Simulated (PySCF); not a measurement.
Isomers of C3H8AlNO. The calculation used PBE0-D3(BJ)/def2-SVP geometry optimisation, gas phase in PySCF 2.14.0. One conformer each; no zero-point energy, no entropy. No frequencies were run at this level. Point groups hold within 0.08 Å.

Question: Order them by energy at this level, lowest first, and give relative energies in kJ/mol.
A. `[CH3:1][C:2]#[N+:3][AlH2-:4][O:5][CH3:6]` with N3–Al4–O5–C6 -86°
B. `[OH:1][CH2:2][CH2:3][C:4]#[N+:5][AlH3-:6]` with H–O1–C2–C3 -85°, O1–C2–C3–C4 56°
C. `[H]/N=[C]1\C[O+](C)[AlH2-]1`

Answer: A (0.0), B (141.4), C (176.7).

As drawn, the highest has a four-membered ring and an N–H bond, which the lowest lacks.

```json
{"SMILES": "CC#[N+][AlH2-][O]C", "E (Eh)": "-490.90240", "E rel (kJ/mol)": "0.0", "dipole (D)": "8.49", "point group": "C1", "A, B, C (MHz)": "5346, 1207, 1029"}
{"SMILES": "OCCC#[N+][AlH3-]", "E (Eh)": "-490.84854", "E rel (kJ/mol)": "141.4", "dipole (D)": "6.49", "point group": "C1", "A, B, C (MHz)": "4981, 1516, 1235"}
{"SMILES": "[H]/N=[C]1\\C[O+](C)[AlH2-]1", "E (Eh)": "-490.83511", "E rel (kJ/mol)": "176.7", "dipole (D)": "5.92", "point group": "Cs", "A, B, C (MHz)": "4420, 2254, 1558"}
```

How do the relative energies change in single points at PBE0/pcSseg-1 (no added dispersion term) on the same geometries?

```tsv
SMILES	PBE0-D3(BJ)/def2-SVP (kJ/mol)	PBE0/pcSseg-1 (kJ/mol)	shift
CC#[N+][AlH2-][O]C	0.0	0.0	0.0
OCCC#[N+][AlH3-]	141.4	146.5	+5.1
[H]/N=[C]1\C[O+](C)[AlH2-]1	176.7	185.5	+8.8
```

Each column counts from its own lowest isomer. The order is unchanged; the largest shift is 8.8 kJ/mol.

Wall-clock times with 14 atoms in the input: PBE0/pcSseg-1 NMR shielding (3 runs), 12 to 20 s each; PBE0-D3(BJ)/def2-SVP geometry optimisation (3 runs), 48 s to 3.8 min each. They ran on one thread of Arm Neoverse V1 or Arm Neoverse V2 (where recorded). The times give a sense of scale, and aren't a controlled comparison. Some hosts were shared, so the times are rough.
